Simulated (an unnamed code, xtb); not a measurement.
One start, two levels: C3H6F2 (intended: SMILES C[C@@H](F)CF), flat 2D drawing with 0.05 A of noise.

```xyz
11

C      0.2478     0.7145    -0.9217
C     -0.6943     0.0994     0.2098
F     -1.7874     1.0931    -0.1855
C      0.3194    -0.8262     0.6233
F      1.3261    -1.6436     1.1415
H      1.0400    -0.0007    -0.4508
H     -0.6545     1.3758    -1.0936
H      0.9005     1.1890    -1.5661
H     -1.3848    -0.2826     0.9166
H      1.1272    -0.4466    -0.0628
H     -0.4399    -1.2722     1.3894
```
Charge 0, spin multiplicity 1.

With GFN2-xTB in xtb 6.7.1 the first stationary point (minimum) lies 451.1 kcal/mol below the start; the intended bonds are there, as the stereoisomer C[C@H](F)CF; point group C1.

Question: What does PBE0-D3(BJ)/def2-TZVP, restricted (unnamed code) give from the same start?

Answer: The same connectivity: the first stationary point (minimum) lies 414.1 kcal/mol below the start; the intended bonds are there, as the stereoisomer C[C@H](F)CF; point group C1.
Distances (Å): C1–C2 1.507, C1–H6 1.090, C1–H7 1.090, C1–H8 1.092, C2–F3 1.389, C2–C4 1.506, C2–H9 1.098, C4–F5 1.378, C4–H10 1.095, C4–H11 1.093; angles (°): C2–C1–H6 110.2, C2–C1–H7 110.0, C2–C1–H8 110.3, H6–C1–H7 109.1, H6–C1–H8 108.6, H7–C1–H8 108.5, C1–C2–F3 108.9, C1–C2–C4 114.1, C1–C2–H9 110.8, F3–C2–C4 108.9, F3–C2–H9 106.7, C4–C2–H9 107.2, C2–C4–F5 111.4, C2–C4–H10 109.6 (the first ones only).  Bonds are judged by distance (1.2 times the sum of covalent radii, 1.32 for bridging hydrogen, 1.5 where pieces are held stiffly; atoms across a flat four-ring of two O, N, S or halogen bridges, and doubly bridged s-block atoms, are not joined).
